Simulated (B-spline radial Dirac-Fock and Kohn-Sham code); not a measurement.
**The Ag-like isoelectronic sequence (47 electrons), Z = 80 to 91**

Calculated with a B-spline atomic structure program, using relaxed Dirac-Fock hole states (ΔSCF) with Breit and QED corrections and a finite nucleus. Binding energies in eV, tabulated ground configurations ([Kr] 4d10 4f1 throughout). Electron correlation is not included.

```csv
ion,2p1/2,3d3/2,3d5/2,4s,outermost level,NIST ionisation energy
Hg³³⁺,15505.5,3678.0,3586.5,1974.0,1258.1 (4f),1280 ± 60
Tl³⁴⁺,16052.5,3833.0,3735.8,2067.7,1327.6 (4f),1350 ± 60
Pb³⁵⁺,16612.6,3991.2,3888.1,2163.7,1398.9 (4f),1430 ± 70
Bi³⁶⁺,17186.1,4152.8,4043.4,2262.2,1471.8 (4f),1500 ± 70
Po³⁷⁺,17773.3,4317.6,4201.7,2363.1,1546.5 (4f),1570 ± 70
At³⁸⁺,18374.5,4485.6,4363.0,2466.5,1622.9 (4f),1650 ± 90
Rn³⁹⁺,18990.0,4657.0,4527.3,2572.4,1701.0 (4f),1720 ± 90
Fr⁴⁰⁺,19620.2,4831.7,4694.6,2680.9,1780.9 (4f),1810 ± 90
Ra⁴¹⁺,?,?,?,?,?,?
Ac⁴²⁺,20926.2,5191.0,5038.2,2905.8,1945.6 (4f),1970 ± 100
Th⁴³⁺,21602.6,5375.6,5214.4,3022.1,2030.6 (4f),2060 ± 100
Pa⁴⁴⁺,22295.4,5563.6,5393.6,3141.3,2117.3 (4f),2130 ± 110
```

Q: Fill in the row of Ra⁴¹⁺.

A: 2p1/2 20265.5, 3d3/2 5009.7, 3d5/2 4864.9, 4s 2792.0, outermost 1862.4 (4f), NIST 1880 ± 100 eV.

NIST's values are for the lowest levels; a dash marks a value that is missing or belongs to another shell. Their kind here: theoretical. Where a p, d or f shell is open in either ion the computed value averages over both j values and all terms, while the table refers to the lowest levels; that difference holds spin-orbit splitting (largest in heavy or highly charged ions), term energies where several electrons share open shells, and correlation, and it can reach 10 % or more.
